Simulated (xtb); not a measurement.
C2H4BFO2, SMILES O[C@@H]1COB1F. All values are semi-empirical tight-binding results from xtb (GFN2-xTB unless named), good for trends rather than for accurate numbers. Geometry optimised at GFN2-xTB. The structure was generated by enumeration; whether it is a known compound was not checked. One conformer was computed; it need not be the lowest.

Optimised geometry:

Bonded distances (Å): O1–C2 1.405, O1–H7 0.963, C2–C3 1.559, C2–B5 1.609, C2–H8 1.093, C3–O4 1.441, C3–H9 1.090, C3–H10 1.089, O4–B5 1.357, B5–F6 1.316. Angles (°): C2–O1–H7 109.9, O1–C2–C3 117.4, O1–C2–B5 125.4, O1–C2–H8 105.3, C3–C2–B5 79.7, C3–C2–H8 111.2, B5–C2–H8 116.0, C2–C3–O4 93.0, C2–C3–H9 114.3, C2–C3–H10 116.5, O4–C3–H9 110.3, O4–C3–H10 110.7, H9–C3–H10 110.6, C3–O4–B5 93.0, C2–B5–O4 94.1, C2–B5–F6 140.1, O4–B5–F6 125.8.
Charge 0, spin multiplicity 1.

Computed properties:
```
Property                                          Result
-----------------------------------------  -------------
orbital gap                                      5.26 eV
dipole moment                                     1.64 D
zero-point energy                          42.7 kcal/mol
G − E(el) at 298.15 K (modified RRHO)      24.2 kcal/mol
static polarisability (D4 model)              43.8 bohr³
solvation energy, GFN2-xTB/ALPB(water)     -4.8 kcal/mol
solvation energy, GFN2-xTB/ALPB(methanol)  -5.4 kcal/mol
```

Computed IR lines (harmonic; lines under 4 % of the strongest left out, lines within 3 cm⁻¹ merged):
ν (cm⁻¹): 329 (m), 433 (w), 583 (w), 767 (w), 986 (w), 1021 (w), 1102 (m), 1107 (w), 1129 (m), 1154 (w), 1252 (w), 1337 (m), 1393 (vs), 1456 (w), 2984 (w), 2992 (w) (against the strongest line: vs over 80 %, s over 45 %, m over 15 %, w over 4 %, vw less)

Computed atomic charges and the Wiberg bond orders between heavy atoms:
charges (e) O1 -0.42, C2 0.01, C3 0.04, O4 -0.33, B5 0.48, F6 -0.25, H7 0.29, H8 0.06, H9 0.06, H10 0.06. Bond orders O1–C2 1.01, C2–C3 0.96, C3–O4 0.95, C2–B5 0.94, O4–B5 1.23, B5–F6 1.07.
